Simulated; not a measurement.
Reactions of `BCB`.

Program: an electronic-structure code. Geometries: PBE0-D4/def2-TZVP. ΔE: electronic, gas phase. CCSD(T)/CBS adds triple-zeta CCSD(T) − MP2 to the extrapolated MP2 energy (def2 sets, frozen cores). This one scheme is used for every species. Double bonds are as drawn, so ΔE can hold a change between cis and trans. For Ge, Se outer-core shells are correlated without core-valence functions, which leaves a few kJ/mol of doubt a bond. Scalar relativity is left out up to krypton. Each species was taken in one conformer, which may not be the lowest.

Question: Order these by ΔE at CCSD(T)/CBS, lowest first. (Best estimate.)
A. `BCB` + `B[SiH2]O` → `BO[SiH2]B` + `BC`
B. `BCB` + `C/N=C/O` → `BCO/C=N/C` + BH₃
C. `BCB` + `[Cl][GeH3]` → `B[CH2][GeH2][Cl]` + BH₃
D. `BCB` + `CCO[SiH3]` → `BC(C)O[SiH3]` + `BC`
E. `BCB` + `CCN` → `BCC(C)N` + BH₃
F. `BCB` + `O=C[SeH]` → `B[Se]C=O` + `BC`

Answer: A (-1.28 eV), F (-0.81 eV), C (+0.11 eV), D (+0.30 eV), E (+0.60 eV), B (+1.17 eV).

Largest T1 diagnostic: 0.016, for `B[Se]C=O`.

Wall times of runs on species here: PBE0-D4/def2-TZVP vibrational analysis (13 runs), 3.5 s to 11 min each. They ran on 2 to 4 threads of various Arm Neoverse and Intel Xeon processors (where recorded). Some shared hosts; development build.
